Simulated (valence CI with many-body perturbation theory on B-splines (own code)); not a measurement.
Bk LXXXV: electric-dipole lines

Level of theory: configuration interaction combined with many-body perturbation theory (CI+MBPT): three valence electrons over a frozen Dirac-Fock core [Ne], radial functions for each j: 11 s, 11 p, 10 d, 8 f, 5 g, 2 h, with the one-electron correlation potential Σ1, the two-electron term Σ2, the three-electron term Σ3, Breit, model QED; selected CI, second order for the rest, scaled by the run's own slope (own B-spline code, finite nucleus).

The last digits are not significant, and no measured levels were compared; by estimate large intervals hold to a few tenths of a per cent, small ones and those within an open d or f shell to about a per cent.

Lines 201 to 250 of 585 in falling wavelength, among levels below 6636.4 eV, chosen from the strongest by gf and those to the six lowest levels. Wavelengths and rates use the calculated energies. Electric multipoles are in the length gauge, E1 and E2 with the static RPA response of the core. Weak lines are less certain than strong ones. Lines between different terms over intervals too small for the method are left out, as are lines whose strength nearly cancels. The highest levels of a list are the least certain.

Levels are named by their leading jj configuration (3d3/2^4 stands for four electrons in 3d with j = 3/2), which in mixed levels can hold well under half, so a name can repeat and another be missing. Letters in brackets count levels of one name in rising energy.

```
λ vac (nm)                          Upper                       Lower   A (s⁻¹)  S (a.u.)
     1.941                (3d5/2^3) J=5/2   (3p3/2 3d5/2^2) J=7/2 [a]  4.17e+11  9.04e-03
     1.930      (3p3/2 3d5/2^2) J=3/2 [b]       (3p3/2^2 3d5/2) J=1/2  4.89e+11  6.94e-03
     1.921     (3s 3p1/2 3d5/2) J=5/2 [b]  (3s 3p1/2 3p3/2) J=3/2 [a]  5.83e+09  1.22e-04
     1.909         (3s 3p1/2 3d5/2) J=3/2  (3s 3p1/2 3p3/2) J=3/2 [a]  1.09e+11  1.50e-03
     1.110             (3s^2 3p3/2) J=3/2          (3s 3p1/2^2) J=1/2  1.23e+10  3.31e-05
    0.7806          (3p3/2^2 3d5/2) J=7/2  (3s 3p3/2 3d5/2) J=5/2 [b]  7.72e+12  1.45e-02
    0.7798  (3p3/2 3d3/2 3d5/2) J=9/2 [a]  (3s 3d3/2 3d5/2) J=7/2 [b]  1.30e+12  3.04e-03
    0.7757  (3p3/2 3d3/2 3d5/2) J=7/2 [a]  (3s 3d3/2 3d5/2) J=7/2 [b]  2.91e+12  5.37e-03
    0.7728     (3s 3p1/2 3p3/2) J=3/2 [a]          (3s^2 3p1/2) J=1/2  2.11e+11  1.93e-04
    0.7723      (3p3/2 3d5/2^2) J=5/2 [a]          (3s 3d5/2^2) J=3/2  8.47e+12  1.16e-02
    0.7722     (3s 3p3/2 3d3/2) J=5/2 [b]          (3s^2 3d3/2) J=3/2  1.66e+12  2.26e-03
    0.7721  (3p3/2 3d3/2 3d5/2) J=3/2 [a]  (3s 3d3/2 3d5/2) J=3/2 [b]  5.39e+12  4.90e-03
    0.7719  (3p3/2 3d3/2 3d5/2) J=5/2 [b]  (3s 3d3/2 3d5/2) J=3/2 [b]  3.75e+12  5.11e-03
    0.7715          (3p3/2^2 3d3/2) J=1/2  (3s 3p3/2 3d3/2) J=1/2 [b]  1.48e+13  6.69e-03
    0.7704          (3p3/2^2 3d5/2) J=1/2  (3s 3p3/2 3d5/2) J=3/2 [b]  1.33e+13  5.99e-03
    0.7693     (3s 3p3/2 3d5/2) J=5/2 [a]          (3s^2 3d5/2) J=5/2  4.62e+12  6.23e-03
    0.7690  (3p1/2 3p3/2 3d5/2) J=7/2 [a]  (3s 3p1/2 3d5/2) J=5/2 [b]  1.46e+12  2.62e-03
    0.7684      (3p3/2 3d5/2^2) J=5/2 [a]          (3s 3d5/2^2) J=7/2  7.41e+12  9.95e-03
    0.7673  (3p3/2 3d3/2 3d5/2) J=5/2 [a]  (3s 3d3/2 3d5/2) J=5/2 [b]  5.40e+12  7.23e-03
    0.7671      (3p3/2 3d5/2^2) J=7/2 [a]          (3s 3d5/2^2) J=7/2  4.92e+12  8.77e-03
    0.7667  (3p3/2 3d3/2 3d5/2) J=5/2 [b]  (3s 3d3/2 3d5/2) J=5/2 [b]  7.35e+12  9.81e-03
    0.7666          (3p3/2^2 3d5/2) J=7/2  (3s 3p3/2 3d5/2) J=7/2 [b]  6.54e+12  1.16e-02
    0.7664          (3p3/2^2 3d5/2) J=9/2  (3s 3p3/2 3d5/2) J=7/2 [b]  2.73e+13  6.06e-02
    0.7660  (3p3/2 3d3/2 3d5/2) J=9/2 [a]  (3s 3d3/2 3d5/2) J=7/2 [a]  1.28e+13  2.85e-02
    0.7659          (3p3/2^2 3d3/2) J=7/2  (3s 3p3/2 3d3/2) J=5/2 [c]  4.37e+13  7.75e-02
    0.7655             (3s 3p3/2^2) J=5/2          (3s^2 3p3/2) J=3/2  8.96e+12  1.19e-02
    0.7651          (3p3/2 3d5/2^2) J=9/2          (3s 3d5/2^2) J=7/2  9.39e+12  2.08e-02
    0.7647          (3p1/2 3p3/2^2) J=3/2      (3s 3p1/2 3p3/2) J=1/2  1.29e+13  1.14e-02
    0.7645      (3p3/2^2 3d3/2) J=3/2 [a]  (3s 3p3/2 3d3/2) J=3/2 [b]  7.95e+12  7.01e-03
    0.7637     (3p3/2 3d3/2 3d5/2) J=11/2      (3s 3d3/2 3d5/2) J=9/2  3.81e+13  1.00e-01
    0.7635  (3p1/2 3p3/2 3d5/2) J=3/2 [a]      (3s 3p1/2 3d5/2) J=3/2  1.00e+13  8.83e-03
    0.7634  (3p3/2 3d3/2 3d5/2) J=7/2 [b]  (3s 3d3/2 3d5/2) J=5/2 [b]  1.71e+13  3.01e-02
    0.7631  (3p3/2 3d3/2 3d5/2) J=7/2 [b]  (3s 3d3/2 3d5/2) J=7/2 [b]  1.29e+13  2.26e-02
    0.7629      (3p3/2 3d5/2^2) J=5/2 [a]          (3s 3d5/2^2) J=5/2  1.00e+13  1.31e-02
    0.7624          (3p3/2^2 3d5/2) J=1/2      (3s 3p3/2 3d5/2) J=1/2  5.80e+12  2.54e-03
    0.7622  (3p1/2 3p3/2 3d5/2) J=7/2 [a]      (3s 3p1/2 3d5/2) J=7/2  1.97e+12  3.44e-03
    0.7621          (3p3/2 3d3/2^2) J=5/2          (3s 3d3/2^2) J=5/2  5.71e+12  7.48e-03
    0.7620          (3p3/2 3d3/2^2) J=7/2          (3s 3d3/2^2) J=5/2  4.48e+13  7.83e-02
    0.7617      (3p3/2 3d5/2^2) J=7/2 [a]          (3s 3d5/2^2) J=5/2  1.86e+13  3.25e-02
    0.7617     (3s 3p3/2 3d3/2) J=5/2 [a]  (3s 3p1/2 3p3/2) J=3/2 [b]  6.17e+12  8.07e-03
    0.7610     (3s 3p3/2 3d5/2) J=3/2 [a]          (3s^2 3d5/2) J=5/2  3.08e+12  2.68e-03
    0.7607         (3p3/2 3d5/2^2) J=11/2          (3s 3d5/2^2) J=9/2  2.44e+13  6.36e-02
    0.7601  (3p1/2 3p3/2 3d3/2) J=5/2 [b]  (3s 3p1/2 3d3/2) J=3/2 [b]  1.38e+13  1.80e-02
    0.7600  (3p1/2 3p3/2 3d5/2) J=5/2 [a]  (3s 3p1/2 3d5/2) J=5/2 [b]  7.15e+12  9.29e-03
    0.7599  (3p3/2 3d3/2 3d5/2) J=5/2 [c]  (3s 3d3/2 3d5/2) J=3/2 [b]  7.80e+12  1.01e-02
    0.7599     (3s 3p1/2 3d3/2) J=3/2 [a]          (3s 3p1/2^2) J=1/2  1.36e+11  1.18e-04
    0.7596          (3p3/2^2 3d3/2) J=5/2  (3s 3p3/2 3d3/2) J=3/2 [b]  2.80e+13  3.63e-02
    0.7592      (3p1/2 3p3/2 3d5/2) J=9/2      (3s 3p1/2 3d5/2) J=7/2  8.20e+12  1.77e-02
    0.7589      (3p3/2 3d5/2^2) J=3/2 [a]          (3s 3d5/2^2) J=1/2  1.37e+13  1.18e-02
    0.7588          (3p3/2^2 3d3/2) J=1/2  (3s 3p3/2 3d3/2) J=3/2 [b]  5.73e+12  2.47e-03
```

The run behind this took 51 s on one thread of Intel Xeon Platinum 8559C (Emerald Rapids). The host was shared with other jobs, which can slow a run.
